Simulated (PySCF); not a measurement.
Estimate the missing entries of this data sheet.

Species: C₇H₆OS.
InChI=1S/C7H6OS/c8-5-6-3-1-2-4-7(6)9/h1-5,9H

Conformer (atom-mapped SMILES and torsion angles): `[O:1]=[CH:2][c:3]1[cH:4][cH:5][cH:6][cH:7][c:8]1[SH:9]`: O1–C2–C3–C4 180°, H–S9–C8–C7 180°.

```json
{"property": "point group", "level": "PBE0-D3(BJ)/def2-SVP", "value": "Cs"}
{"property": "rotational constants A, B, C", "level": "PBE0-D3(BJ)/def2-SVP", "value": "2.163, 1.313, 0.817 GHz"}
{"property": "dipole moment", "level": "CAM-B3LYP/def2-SVPD", "value": "?"}
{"property": "HOMO energy", "level": "CAM-B3LYP/def2-SVPD", "value": "-7.77 eV"}
{"property": "LUMO energy", "level": "CAM-B3LYP/def2-SVPD", "value": "?"}
{"property": "lowest singlet excitation", "level": "TDDFT CAM-B3LYP/def2-SVPD", "value": "?"}
{"property": "strongest line among the 6 lowest singlet transitions", "level": "TDDFT CAM-B3LYP/def2-SVPD", "value": "S4 at 5.67 eV (219 nm, f = 0.508)"}
{"property": "static isotropic polarisability", "level": "CAM-B3LYP/def2-SVPD", "value": "?"}
{"property": "electronic spatial extent ⟨r²⟩ about the centre of nuclear charge", "level": "CAM-B3LYP/def2-SVPD", "value": "1336 bohr²"}
```

The electronic properties come from PySCF, for the isolated species, density fitting. The structure is a single PBE0-D3(BJ)/def2-SVP conformer in the gas phase; no vibrational or solvent corrections.

Q: The LUMO energy?

A: -1.13 eV.

Q: Give the lowest singlet excitation.

A: 3.93 eV (316 nm, f = 0.092).

Q: Give the dipole moment.

A: 3.47 D.

Q: Give the static isotropic polarisability.

A: 107.9 au.

The 6 singlets span 3.93 to 6.07 eV, and their oscillator strengths add up to 0.65. The polarisability is 15.98 Å³ as a volume (1 au = 0.148185 Å³), or 1.50 au for each of the 72 electrons. A dipole of 3.47 D is allowed in Cs, and pure rotational transitions are dipole-allowed. The principal polarisabilities are 61.6, 119.8 and 142.3 au; their mean is the isotropic value. With B = h/(8π²I), that is 505.379 GHz u Å² over I, the principal moments of inertia are 233.6, 384.9 and 618.5 u Å² (most abundant isotopes).

Wall times with 15 atoms in the input: TDDFT CAM-B3LYP/def2-SVPD, 2.2 min; PBE0-D3(BJ)/def2-SVP geometry optimisation, 2.6 min. They ran on one thread (processor not recorded). Each time covers all that its run computed.
